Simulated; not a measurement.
Someone proposes this structure and relaxes it. S(SiH3)2, start shape: bent 90; pre-relaxed with PBE/def2-TZVP. The geometry shown is the pre-relaxed one.

```xyz
9

S     -0.0124     0.0000    -1.4661
Si     1.6307     0.0000    -0.0702
H      1.1007     0.0000     1.3287
H      2.4707    -1.2165    -0.2819
H      2.4707     1.2165    -0.2819
Si    -1.6219     0.0000    -0.0385
H     -2.8746     0.0000    -0.8506
H     -1.5820    -1.2153     0.8302
H     -1.5820     1.2153     0.8302
```
Charge 0, spin multiplicity 1.

Method: frozen-core MP2/def2-TZVP, restricted.

After 6 energy evaluations the energy has fallen by 0.48 kcal/mol and the intended bonds are there, in a shape that is bent, 98°. The end point (Cs): first-order saddle, 81i cm⁻¹. The lowest imaginary mode moves mainly H4, H5, H3. The symmetry of the start probably held the run here.
Followed downhill from there, the structure relaxes by a further 0.47 kcal/mol and now the bonds are those of the previous point, in a shape that is bent, 98° (now against before: another conformation, H–Si–S–Si torsions 50/70/71/170° against 0/61/120/180°). The end point (C2): minimum.

Final distances S1–Si2 2.142 Å, S1–Si6 2.142 Å; angles at S1 98°.

Bonds are judged by distance (1.2 times the sum of covalent radii, 1.32 for bridging hydrogen, 1.5 where pieces are held stiffly; atoms across a flat four-ring of two O, N, S or halogen bridges, and doubly bridged s-block atoms, are not joined).
